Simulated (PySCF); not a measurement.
Species: Cu(hfac)(cod), C13H13CuF6O2 (singlet state).
Bonds: Cu1–O2, Cu1–O14, Cu1–C16, Cu1–C17, Cu1–C18, Cu1–C19, O2–C3, C3–C4, C3–C8, C4–F5, C4–F6, C4–F7, C8–C9, C9–C10, C9–O14, C10–F11, C10–F12, C10–F13, C16–C17, C16–C20, C17–C21, C18–C19, C18–C22, C19–C23, C20–C22, C21–C23. Hydrogens: H15 on C8; H24 on C16; H25 on C17; H26 on C18; H27 on C19; H28, H29 on C20; H30, H31 on C21; H32, H33 on C22; H34, H35 on C23.

Definitions: NICS(0) = −σiso at the ring centroid; NICS(1) = −σiso and NICS(1)zz = −σzz at ±1 Å along the ring normal z. Level: GIAO PBE0/pcSseg-1 (pcSseg-2 on Cu) (PySCF, non-relativistic, gas phase) on the PBE0-D3(BJ)/def2-SVP geometry, one conformer.

Ring bond lengths (Å), with Mayer bond orders in brackets: C16–C17 1.384 (1.47), C17–C21 1.506 (1.04), C21–C23 1.536 (1.03), C23–C19 1.503 (1.03), C19–C18 1.346 (1.84), C18–C22 1.504 (1.04), C22–C20 1.537 (1.05), C20–C16 1.515 (1.02).

What do the NICS probes read (ppm)?

```json
{"ring": "C16–C17–C21–C23–C19–C18–C22–C20", "type": "8-membered carbocycle", "NICS(0)": "-2.5", "NICS(1), two faces": "-1.1 / -13.9", "NICS(1)zz, two faces": "2.4 / -19.7", "rms pucker (Å)": "0.46", "centre to ring atoms, mean (Å)": "1.76"}
```

What can be read from them?

- C16–C17–C21–C23–C19–C18–C22–C20: mean NICS(1)zz -8.6 ppm, shielded. C16, C17, C18, C19, C20, C21, C22, C23 have four or more neighbours, and the NICS criterion for π rings isn't applied. The two faces differ by 22.1 ppm, so no symmetry operation interchanges them. NICS(0) lies 5 ppm above the mean NICS(1).

What are the shieldings of the ring atoms and their hydrogens in the same run (means over atoms taken as equivalent)?

| atoms | environment | σ isotropic (ppm) |
| --- | --- | --- |
| C16 (×4) | carbon bonded to 2 C, Cu and H | 61.7 |
| C20 (×4) | carbon bonded to 2 C and 2 H | 152.9 |
| H24 (×4) | hydrogen on carbon | 25.69 |
| H28 (×8) | hydrogen on carbon | 28.81 |

The run took 5.2 min wall, 11 min CPU (with the writing of density and orbital grids) on Intel Xeon 6975P-C, 2 threads, shared host with 192 logical CPUs at a one-minute load of 78, and the process peaked at 5.4 GiB of memory. This is the whole shielding run at PBE0/pcSseg-1 (pcSseg-2 on Cu), SCF included.
